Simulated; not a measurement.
Species: Cr+. Configuration: [Ar] 3d5. Method: non-relativistic Kohn-Sham, LDA (Slater exchange, Perdew-Wang correlation), spin-unpolarised, spherical densities, point nucleus; computed with a radial shooting solver on a logarithmic mesh with Libxc functionals.

Local quantities along the radius. ELF = 1/(1 + alpha^2) is the electron localisation function; alpha = (tau - tau_W)/tau_unif compares the Pauli kinetic energy density with that of the uniform gas; s = |grad rho|/(2 (3 pi^2)^(1/3) rho^(4/3)) is the reduced gradient; 4 pi r^2 rho is in e/bohr.

r (bohr)	ELF	alpha	s	4 pi r^2 rho
0.005056	1.000	0.01676	0.3998	2.337
0.005701	1.000	0.01747	0.4039	2.881
0.006479	1.000	0.01837	0.4088	3.585
0.007364	1.000	0.01946	0.4144	4.439
0.008303	1.000	0.02068	0.4205	5.395
0.009437	1.000	0.02227	0.4279	6.601
0.01064	0.999	0.02408	0.4359	7.923
0.01209	0.999	0.02648	0.4457	9.547
0.01374	0.999	0.02950	0.4571	11.40
0.0155	0.999	0.03308	0.4693	13.33
0.01761	0.999	0.03800	0.4844	15.57
0.02002	0.998	0.04449	0.5019	17.94
0.02257	0.997	0.05259	0.5209	20.21
0.02565	0.996	0.06434	0.5443	22.57
0.02916	0.994	0.08084	0.5715	24.74
0.03287	0.990	0.1028	0.6006	26.45
0.03736	0.982	0.1371	0.6357	27.77
0.04246	0.966	0.1887	0.6745	28.45
0.04788	0.936	0.2623	0.7129	28.42
0.05441	0.872	0.3827	0.7523	27.70
0.06185	0.756	0.5675	0.7824	26.39
0.06973	0.600	0.8161	0.7900	24.87
0.07925	0.430	1.152	0.7592	23.28
0.09007	0.314	1.478	0.6752	22.16
0.1016	0.273	1.632	0.5556	21.89
0.1154	0.299	1.532	0.4225	22.64
0.1301	0.387	1.260	0.3332	24.30
0.1479	0.530	0.9425	0.2958	26.73
0.1681	0.672	0.6993	0.3109	29.20
0.1895	0.765	0.5536	0.3580	30.82
0.2154	0.819	0.4698	0.4322	31.09
0.2448	0.833	0.4477	0.5261	29.42
0.2761	0.806	0.4906	0.6301	26.18
0.3138	0.703	0.6502	0.7501	21.56
0.3566	0.480	1.041	0.8462	16.77
0.4021	0.255	1.708	0.8390	13.13
0.457	0.152	2.358	0.6459	10.88
0.5194	0.184	2.106	0.3690	10.46
0.5856	0.343	1.384	0.2315	11.27
0.6656	0.583	0.8463	0.2369	12.53
0.7564	0.732	0.6049	0.3171	13.31
0.8529	0.784	0.5252	0.4150	13.09
0.9694	0.784	0.5250	0.5303	11.78
1.102	0.741	0.5913	0.6565	9.699
1.242	0.658	0.7213	0.7874	7.506
1.412	0.520	0.9599	0.9414	5.333
1.592	0.367	1.315	1.096	3.679
1.809	0.223	1.868	1.266	2.386
2.056	0.129	2.598	1.436	1.516
2.318	0.080	3.399	1.610	0.9831
2.635	0.050	4.354	1.848	0.6127
2.995	0.032	5.516	2.197	0.3720
3.377	0.020	7.041	2.690	0.2228
3.838	0.011	9.611	3.490	0.1201
4.362	0.005	14.08	4.736	0.05882
4.918	0.002	21.70	6.577	0.02708
5.589	0.001	37.72	9.789	0.01037

On this mesh the ELF has minima near r = 0.10, 0.46 bohr, which separate the shells, and maxima near 0.24 (0.83), 0.97 (0.78).

Run time: the run behind this took 0.09 s of wall time on one thread of Arm Neoverse N1. The host was shared with other jobs.
